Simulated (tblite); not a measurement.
C3H10O3SSi.
Atom-mapped SMILES: `[CH3:1][O:2][Si:3]([OH:4])([O:5][CH3:6])[S:7][CH3:8]` (hydrogens: H9, H10, H11 on C1; H12 on O4; H13, H14, H15 on C6; H16, H17, H18 on C8)

Computed with GFN2-xTB (tblite), gas phase: L-BFGS steps from a force-field or distance-geometry start until the largest atomic force falls under 0.01 eV/Å.

Step 120: E = -784.8078 eV
```
atom  x, y, z in Å  |  force x, y, z in eV/Å
C1     -1.7193   -1.8919   -1.1544   -0.018   0.015  -0.008
O2     -1.5123   -0.6728   -0.4879   -0.014  -0.015   0.005
Si3    -0.2366   -0.1967    0.3877    0.023  -0.047  -0.004
O4     -0.0377   -0.9123    1.8296    0.028  -0.001   0.004
O5     -0.4688    1.3711    0.7189    0.001   0.034  -0.004
C6     -0.8568    2.3815   -0.1766    0.032   0.047  -0.019
S7      1.5183   -0.6493   -0.7565   -0.025  -0.013   0.016
C8      2.8214   -0.1151    0.3966    0.008  -0.015   0.019
H9     -0.8263   -2.1942   -1.7058   -0.021   0.030   0.049
H10    -1.9805   -2.6715   -0.4352    0.019   0.009  -0.027
H11    -2.5446   -1.7387   -1.8491   -0.022  -0.037  -0.016
H12    -0.5101   -0.5969    2.5980    0.015   0.015  -0.065
H13    -1.5269    1.9833   -0.9368   -0.019   0.018  -0.015
H14     0.0233    2.8137   -0.6628   -0.048  -0.052   0.036
H15    -1.3696    3.1539    0.3981    0.021  -0.019   0.002
H16     3.7688   -0.4119   -0.0409   -0.008   0.019   0.016
H17     2.6703   -0.6078    1.3502    0.018  -0.011   0.007
H18     2.7787    0.9622    0.5151    0.009   0.020   0.003
```

Step 121: E = -784.8089 eV
```
atom  x, y, z in Å  |  force x, y, z in eV/Å
C1     -1.7168   -1.8968   -1.1541   -0.018   0.018  -0.008
O2     -1.5170   -0.6791   -0.4829   -0.019  -0.014   0.019
Si3    -0.2402   -0.1966    0.3880    0.023  -0.054   0.004
O4     -0.0376   -0.9055    1.8330    0.040  -0.013  -0.027
O5     -0.4739    1.3712    0.7175    0.005   0.027   0.002
C6     -0.8538    2.3851   -0.1765    0.037   0.058  -0.022
S7      1.5141   -0.6533   -0.7556   -0.019  -0.001   0.026
C8      2.8190   -0.1162    0.3951   -0.015  -0.018   0.020
H9     -0.8213   -2.1879   -1.7064   -0.011   0.012   0.031
H10    -1.9721   -2.6840   -0.4407    0.024   0.028  -0.019
H11    -2.5432   -1.7462   -1.8477   -0.025  -0.034  -0.022
H12    -0.5187   -0.5937    2.5966    0.001   0.024  -0.035
H13    -1.5341    1.9966   -0.9320   -0.025   0.007  -0.023
H14     0.0284    2.8058   -0.6680   -0.034  -0.051   0.022
H15    -1.3511    3.1657    0.4000    0.007  -0.013   0.016
H16     3.7661   -0.4009   -0.0501    0.002   0.021   0.014
H17     2.6774   -0.6163    1.3457    0.014  -0.038   0.019
H18     2.7660    0.9585    0.5263    0.014   0.043  -0.017
```

**Question.** Estimate the geometry and energy of step 122. (The exact step hangs on the optimiser's Hessian estimate; all steps are aligned on step 121, rigid shifts and turns removed.)

**Answer.** E = -784.8102 eV, largest force 0.063 eV/Å
```
atom  x, y, z in Å  |  force x, y, z in eV/Å
C1     -1.7114   -1.9015   -1.1543   -0.012   0.009  -0.007
O2     -1.5249   -0.6892   -0.4691   -0.028  -0.024   0.028
Si3    -0.2447   -0.1957    0.3919    0.000  -0.036   0.013
O4     -0.0306   -0.8917    1.8417    0.019  -0.012  -0.024
O5     -0.4821    1.3732    0.7157    0.001   0.007  -0.010
C6     -0.8504    2.3901   -0.1796    0.018   0.042  -0.034
S7      1.5056   -0.6545   -0.7549    0.007   0.010   0.039
C8      2.8133   -0.1196    0.3952   -0.017  -0.016   0.022
H9     -0.8121   -2.1714   -1.7105   -0.010  -0.007   0.016
H10    -1.9552   -2.7037   -0.4529    0.033   0.053  -0.007
H11    -2.5411   -1.7560   -1.8451   -0.021  -0.016  -0.021
H12    -0.5314   -0.5921    2.5979    0.014   0.017  -0.043
H13    -1.5527    2.0155   -0.9244    0.010   0.011   0.015
H14     0.0349    2.7859   -0.6856   -0.034  -0.046   0.009
H15    -1.3186    3.1857    0.4005    0.000  -0.011   0.011
H16     3.7599   -0.3821   -0.0658   -0.015   0.027   0.034
H17     2.6877   -0.6385    1.3389    0.018  -0.035  -0.012
H18     2.7451    0.9519    0.5488    0.017   0.024  -0.030
```

The energy changes by -0.0014 eV. The first-order estimate −F·Δx gives -0.0021 eV and the mean of the old and new forces, exact on a quadratic surface, -0.0013 eV. The step makes an angle of 83° with the force vector and moves no atom by more than 0.038 Å.

The cost below is that of the whole relaxation. On Arm Neoverse N1, one thread, shared host, this took 2.2 s.
